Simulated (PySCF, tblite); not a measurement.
Isomers of C5H9FOSi, one GFN2-xTB conformer each. Single-point energies are computed at PBE0/pcSseg-1 (PySCF, gas phase, no added dispersion term), electronic only.

**Question.** Rank them by PBE0/pcSseg-1 energy, lowest first (kJ/mol).
A. `[CH:1]#[C:2][C@@:3]([F:4])([CH2:5][CH3:6])[SiH2:7][OH:8]` with C2–C3–C5–C6 -58°, C2–C3–Si7–O8 169°, C3–Si7–O8–H -47°
B. `[CH2:1]=[CH:2][C:3](=[O:4])[Si@H:5]([F:6])[CH2:7][CH3:8]` with C1–C2–C3–O4 -1°, C2–C3–Si5–F6 -7°, C3–Si5–C7–C8 -61°
C. `[CH2:1]=[CH:2][C@@H:3]1[CH2:4][CH2:5][O:6][Si@H:7]1[F:8]` with C1–C2–C3–C4 -132°, C2–C3–C4–C5 -159°, C3–C4–C5–O6 37°, C4–C5–O6–Si7 -19°, C5–O6–Si7–F8 -118°
D. `[CH3:1][CH2:2][SiH2:3][C:4](=[O:5])/[CH:6]=[CH:7]\[F:8]` with C1–C2–Si3–C4 -65°, C2–Si3–C4–O5 -3°, Si3–C4–C6–C7 3°

**Answer.** C (0.0), B (115.6), D (294.1), A (308.3).

As drawn, the lowest has an Si–F bond and a C=C bond outside aromatic rings, which the highest lacks; the highest has a C≡C bond and an O–H bond, which the lowest lacks. GFN2-xTB itself gives, in the same order: 0.0, 224.0, 380.1, 268.8. Both levels put the same isomer lowest; measured from each level's own lowest isomer, the values differ by up to 108.4 kJ/mol (C=CC(=O)[Si@H](F)CC: 224.0 against 115.6).

**Question.** Which frontier levels, dipoles and rotational constants go with these structures?

**Answer.** 
```csv
SMILES,"HOMO (eV, PBE0/pcSseg-1)",LUMO (eV),dipole (D),"A, B, C (MHz)"
C=C[C@@H]1CCO[Si@H]1F,-7.23,0.21,2.50,"2362, 1444, 990.2"
C=CC(=O)[Si@H](F)CC,-7.00,-2.28,0.71,"2370, 1152, 842.0"
CC[SiH2]C(=O)/C=C\F,-6.94,-1.91,2.27,"2999, 1012, 811.3"
C#C[C@@](F)(CC)[SiH2]O,-7.59,-0.14,0.86,"2257, 1289, 1019"
```

**Question.** What happens when harmonic zero-point energies from GFN2-xTB frequencies are added?

**Answer.** 
| SMILES | ZPE (kJ/mol) | electronic (kJ/mol) | with ZPE (kJ/mol) |
| --- | --- | --- | --- |
| C=C[C@@H]1CCO[Si@H]1F | 343.0 | 0.0 | 0.0 |
| C=CC(=O)[Si@H](F)CC | 331.7 | 115.6 | 104.4 |
| CC[SiH2]C(=O)/C=C\F | 326.2 | 294.1 | 277.2 |
| C#C[C@@](F)(CC)[SiH2]O | 322.5 | 308.3 | 287.9 |

The zero-point energies span 20.5 kJ/mol. The order is unchanged.

Wall time of the runs with 17 atoms in the input: PBE0/pcSseg-1 NMR shielding in PySCF (4 runs), 25 s to 1.9 min each. They ran on one thread of various Arm Neoverse and Intel Xeon processors. The times give a sense of scale. The hosts were shared with other jobs, which can slow a run.
